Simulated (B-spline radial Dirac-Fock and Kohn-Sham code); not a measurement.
Method: Dirac-Fock energy differences between relaxed states, corrected for Breit and QED terms. Computed with an atomic code on a B-spline grid. Two-hole levels are in intermediate coupling, intensities from independent-particle Coulomb rates.

Problem. These computed lines form the K-LL Auger spectrum of a free neutral atom. Which element, and how are the lines assigned?

```
kinetic energy (eV)  relative intensity
            70043.6                  49
            70845.8                  69
            70899.5                  12
            71552.3                   7
            74411.4                  34
            74519.0                  10
            75205.0                 100
            78769.9                   3
            78834.8                  29
```

Solution. Pa ([Rn] 5f2 6d1 7s2). From low to high energy: K-L1L1 ¹S0, K-L1L2 ³P1, K-L1L2 ³P0, K-L2L2 ³P0, K-L1L3 ¹P1, K-L1L3 ³P2, K-L2L3 ¹D2, K-L3L3 ¹S0, K-L3L3 ³P2. The labels give the leading jj configuration and the leading LS term by weight; in heavy atoms the literature often keeps the label of the LS limit instead.
